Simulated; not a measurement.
Ac IV, configuration [Rn].

All-electron calculation, scalar-relativistic Kohn-Sham, PBE, spin-polarised, spherical densities, finite nucleus; Fermi nuclear charge, rms radius 5.6697 fm. Program: a radial shooting solver on a logarithmic mesh with Libxc functionals.

Energy parts (Ry):
total: -51380.4061
kinetic: 59578.4617
electron-nucleus: -129199.3995
Hartree: 19128.6327
exchange-correlation: -888.1009

Orbitals (lengths in bohr, moments of r in powers of bohr; r(max) is where P^2 peaks; r(90%) holds 90 % of the orbital's charge):
orbital  occ.  eigenvalue (Ry)  r(90%)    r(max)
1s          2        -7865.213  0.0264  0.008618
2s          2        -1453.490  0.0939   0.05080
2p          6        -1221.605  0.0909   0.04303
3s          2        -363.6967   0.228    0.1435
3p          6        -298.7168   0.238    0.1455
3d         10        -239.2599   0.223    0.1188
4s          2        -91.58303   0.483    0.3204
4p          6        -70.31689   0.524    0.3409
4d         10        -47.87402   0.559    0.3445
4f         14        -23.72965   0.590    0.3020
5s          2        -20.90556    1.01    0.6741
5p          6        -14.48701    1.15    0.7485
5d         10         -7.50002    1.40    0.8565
6s          2         -4.56532    2.25     1.461
6p          6         -3.03169    2.75     1.736

The highest occupied level is 6p at -41.248 eV. Summed over all electrons, <r^2> = 52.04 bohr^2, which gives a Langevin (diamagnetic) susceptibility term of -41.2 x 10^-6 cm^3/mol.

The calculation behind this took 0.43 s (wall time) on one thread (processor not recorded).
